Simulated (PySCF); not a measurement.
# Does the structure fit the spectrum?

A compound C9H16 gives the data below (simulated from a calculation) and was assigned the structure `C[C@H]1CC12CCCCC2`.

¹³C{¹H} NMR (computed): δ 32.1 (CH2, 4C), 29.5 (CH2), 27.1 (CH, 2C), 19.2 (CH2, 2C).

¹H NMR (400 MHz, computed): δ 1.64 (m, 2H), 1.49 (m, 4H), 1.43 (m, 2H), 1.25 (m, 2H), 1.23 (m, 2H), 1.15 (m, 4H).

In vacuum, single conformer, no relativistic terms, equivalent nuclei averaged. PBE0-D3(BJ)/def2-SVP geometry; GIAO PBE0/pcSseg-1 shieldings; PySCF.

δ = σ(ref) − σ, references computed at the same level: ¹H (σ = 31.27 ppm), ¹³C (σ = 184.41 ppm) against TMS.

Question: Compare with the shifts computed for the proposed structure, pairing carbons in order of shift.

Answer: Atom-mapped SMILES (the numbers label the heavy atoms): `[CH3:1][C@H:2]1[CH2:3][C:4]12[CH2:5][CH2:6][CH2:7][CH2:8][CH2:9]2`. Hydrogens are named by the atom that carries them.

```csv
atom,computed for proposal,given list,difference
C9,39.9,32.1,+7.8
C5,32.3,32.1,+0.2
C7,29.2,32.1,-2.9
C6,27.6,32.1,-4.5
C8,27.5,29.5,-2.0
C4,22.4,27.1,-4.7
C3,20.8,27.1,-6.3
C2,20.2,19.2,+1.0
C1,15.0,19.2,-4.2
```

The rms difference is 4.4 ppm and the largest +7.8 ppm at C9 (sp3 CH2 in a ring). The proposal also would give 9 carbon signals, not 4. The carbon types in order of shift don't match either: CH2, CH2, CH2, CH2, CH2, C, CH2, CH, CH3 for the proposal against CH2, CH2, CH2, CH2, CH2, CH, CH, CH2, CH2 in the data. The proposal doesn't fit.

Question: Which isomer fits?

Answer: SMILES C1C[C@H]2CCC[C@@H](C1)C2.

1. Carbon types of the structure: 2 × CH, 7 × CH2, which accounts for all hydrogens.
2. δC 32.1, 29.5, 19.2: sp3 CH2 in a ring; saturated and bonded to C and H only.
3. δC 27.1: sp3 CH in a ring; saturated and bonded to C and H only.
4. δH 1.64: hydrogen on an sp3 CH in a ring; far from electronegative atoms and π systems.
5. δH 1.49, 1.43, 1.25, 1.23, 1.15: hydrogen on an sp3 CH2 in a ring; far from electronegative atoms and π systems.

Other isomers checked: C1CC[C@@H]2CCC[C@H]2C1 (rms 8.4 ppm); C1CCC(C2CC2)CC1 (rms 8.6 ppm).

This is the structure that produced the data.

Shifts are as computed. Against solution values, carbons near 30 ppm lie about +2 ppm off and those near 130 ppm about +5 ppm. Of 1211 compounds with measured shifts, 218 miss one by over three times the rms of a fit or turn the order of signals round; such compounds aren't used in these exercises. Multiplicities follow the n + 1 count of equivalent neighbours, as no J values were calculated; m marks all less simple cases, F and P coupling included.

Cost: 4 timed runs behind this (PBE0/pcSseg-1 NMR shielding; inputs of 25 atoms) took 49 to 53 s of wall time each, on one thread (processor not recorded).
